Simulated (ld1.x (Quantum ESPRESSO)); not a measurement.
# Pseudopotential generation for uranium (U): TM, LDA (PZ), fully relativistic.

The input file (ld1.x (Quantum ESPRESSO) 7.5):

```
&input
   title='U', zed=92., rel=2, dft='PZ', iswitch=3,
   config='[Rn] 5f3 6d1 7s1 7p0', rel_dist='average',
   nld=7, rlderiv=2.95, eminld=-10.0, emaxld=5.0, deld=0.04
 /
 &inputp
   pseudotype=2, tm=.true., lloc=3,
   nlcc=.false.,
   file_pseudopw='U.UPF', file_wfcaegen='ae.wfc', file_wfcncgen='nc.wfc', file_beta='beta', file_chi='chi'
 /
4
6S  1  0   2.00   0.00  2.70  2.70  0.0
6P  2  1   6.00   0.00  2.25  2.25  0.0
5D  3  2  10.00   0.00  0.80  0.80  0.0
5F  4  3   3.00   0.00  1.45  1.45  0.0
 &test
   configts(1)='5d10 5f3 6s2 6p6 6d1 7s1 7p0'
 /
```

Command:

```bash
ld1.x < U.in > U.out
```

Output (shortened: banner, matrices, multipoles, cross overlaps and the repeated all-electron block are left out):

```
[... start of the log left out ...]
      Wfc   5D  rcut= 0.801  Using Troullier-Martins method

      Wfc   5D  rcut= 0.801  Using Troullier-Martins method

       Warning: n=2, l=0 expected 1 nodes, found 2
       Setting wfc to zero for this iteration
       (This warning will only be printed once per wavefunction)

     ------------------- End of pseudopotential generation -------------------

     Computing logarithmic derivative in   2.95790

       Warning: n=3, l=2 expected 0 nodes, found 1
       Setting wfc to zero for this iteration
       (This warning will only be printed once per wavefunction)

       Warning: n=1, l=0 expected 0 nodes, found 1
       Setting wfc to zero for this iteration
       (This warning will only be printed once per wavefunction)

       Warning: n=4, l=3 expected 0 nodes, found 1
       Setting wfc to zero for this iteration
       (This warning will only be printed once per wavefunction)

     [... 2 repeated lines left out ...]
       (This warning will only be printed once per wavefunction)

     [... 2 repeated lines left out ...]
       (This warning will only be printed once per wavefunction)

 %%%%%%%%%%%%%%%%%%%%%%%%%%%%%%%%%%%%%%%%%%%%%%%%%%%%%%%%%%%%%%%%%%%%%%%%%%%%%%
     Error in routine run_pseudo (1):
     Errors in PS-KS equation
 %%%%%%%%%%%%%%%%%%%%%%%%%%%%%%%%%%%%%%%%%%%%%%%%%%%%%%%%%%%%%%%%%%%%%%%%%%%%%%

     stopping ...
```

The run stopped because the pseudo-atom solver did not find the valence states with the expected number of nodes, which is the usual sign of a ghost state.

The run took about 1.9 s on one core of a shared server CPU.
